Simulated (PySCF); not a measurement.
## Computed properties of Si(F)2(Me)(SH) (CH4F2SSi), SMILES C[Si](F)(F)S

Si(F)2(Me)(SH) (CH4F2SSi), SMILES F[Si](F)(C)S. Geometry: B3LYP-D3(BJ)/def2-SVP. The values are those of a single conformer. All values are computed for the isolated molecule unless a solvent is named; none is compared with measurement here.

**Structure.** All 21 harmonic modes at B3LYP-D3(BJ)/def2-SVP (PySCF) are real, so it is a minimum. With heavy atoms numbered as in [CH3:1][Si:2]([F:3])([F:4])[SH:5], the shortest bond between them is Si2–F4 at 1.617 Å and the longest Si2–S5 at 2.133 Å.

**Vibrations.** The strongest infrared lines (harmonic, unscaled, degenerate partners summed) lie at 897 cm⁻¹ (180 km/mol, Si 44 %, F 44 %, H 9 %), 966 cm⁻¹ (150 km/mol, Si 50 %, F 41 %), 805 cm⁻¹ (121 km/mol, H 57 %, C 21 %, Si 17 %). The softest mode is at 114 cm⁻¹ and the zero-point energy is 32.9 kcal/mol.

**Electronic structure.** r2SCAN/def2-TZVP (PySCF) places the frontier levels at -7.02 and -0.51 eV, a gap of 6.51 eV, and gives a dipole moment of 2.72 D and a mean polarisability of 53.1 bohr³. PBE/def2-TZVP (PySCF) at the same geometry gives -6.71 and -0.87 eV, so its gap is 0.67 eV narrower. An orbital gap is neither the optical nor the fundamental gap.

**Excitations.** TDDFT-B3LYP/def2-SVPD (PySCF) has S1 at 6.12 eV (203 nm, f = 0.015, weak); the most intense of the 10 singlets computed lies at 8.67 eV (f = 0.38). T1 (TDA) is at 5.68 eV. TDDFT-PBE/def2-SVPD (PySCF) puts S1 at 5.91 eV. No vertical singlet excitation falls in the visible range (under 3.1 eV).

**NMR.** GIAO shifts at HF/pcSseg-1 (PySCF) (non-relativistic, atoms alike by connectivity averaged): ¹³C at 2.7 ppm against TMS; ¹H from 0.9 to 1.0 ppm against TMS; ²⁹Si at 0.3 ppm against TMS; ¹⁹F at -106.1 ppm against CFCl3.

**Solvation.** SMD-ωB97X/def2-SVP (PySCF) gives -2.1 kcal/mol in water, -4.7 kcal/mol in tetrahydrofuran, -5.7 kcal/mol in acetone (1 M in both phases, gas-phase geometry); of these solvents acetone holds the molecule best.
